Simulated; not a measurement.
Results at the PBE0-D4/def2-TZVP geometry: LUMO energy (PBE0/def2-TZVPP) -1.68 eV; HOMO–LUMO gap (B3LYP/def2-TZVPP) 6.19 eV; LUMO energy (ωB97M-V/def2-TZVPP) 0.50 eV.

Each molecule was computed in one conformer, which needn't be the lowest.

Task: Which molecule gave them?
A. `CB(S)CF`
B. `CBC[SeH]`
C. `N[C@H]1O[Si@@H](O)[AlH]1`
D. `SB1N=CO1`

Result: D. The others give `CBC[SeH]`: -0.39, 6.34, 1.41; `CB(S)CF`: -0.68, 6.98, 1.35; `N[C@H]1O[Si@@H](O)[AlH]1`: -1.37, 4.80, 0.22.

B3LYP here is the variant with VWN-RPA as its local correlation; programs differ in this.

Wall times of runs on species here: PBE0-D4/def2-TZVP vibrational analysis (2 runs), 1.8 to 2 min each. They ran on 2 to 4 threads of Arm Neoverse V1 or Arm Neoverse V2. Shared hosts; development build.
